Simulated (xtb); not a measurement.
C4H8NO (SMILES [CH2]C(=O)N(C)C), doublet, geometry from GFN2-xTB. Base run: GFN2-xTB (xtb).

Geometry (Å):
```xyz
14

C      1.6598    -0.9420    -0.1532
C      0.7943     0.1485     0.1341
O      1.2080     1.2051     0.6152
N     -0.5538    -0.0219    -0.1204
C     -1.4677     1.0056     0.3034
C     -1.1285    -1.2150    -0.6860
H      1.3183    -1.9268    -0.4046
H      2.7103    -0.7914     0.0127
H     -2.0670     1.3564    -0.5403
H     -2.1378     0.6324     1.0833
H     -0.8782     1.8312     0.6989
H     -0.5718    -1.5396    -1.5655
H     -1.1586    -2.0354     0.0395
H     -2.1502    -0.9972    -0.9933
```
Charge 0, spin multiplicity 2.
All else is at xtb's defaults.
Base energy -19.56273 Eh.

Each row names what was changed in the base input (with any setting that the change needs).

```csv
change,ΔE vs base (kJ/mol),dipole (D),G_solv (kcal/mol),SCF cycles
base,0.00,4.73,-,13
etemp = 3000,-12.34,4.69,-,12
acc = 1000,0.30,4.75,-,8
gbsa = toluene,-32.1,5.53,-8.50,12
acc = 0.1,0.00,4.73,-,17
etemp = 5000,-33.5,4.71,-,12
etemp = 1000,-0.44,4.72,-,13
alpb = toluene,-31.8,5.36,-8.10,12
acc = 0.0001,0.00,4.73,-,21
file = coord,0.00,4.73,-,13
alpb = ether,-36.7,5.59,-9.88,12
```

ALPB and GBSA are two models with their own fitted parameters for each solvent, which aren't always the measured dielectric constant.
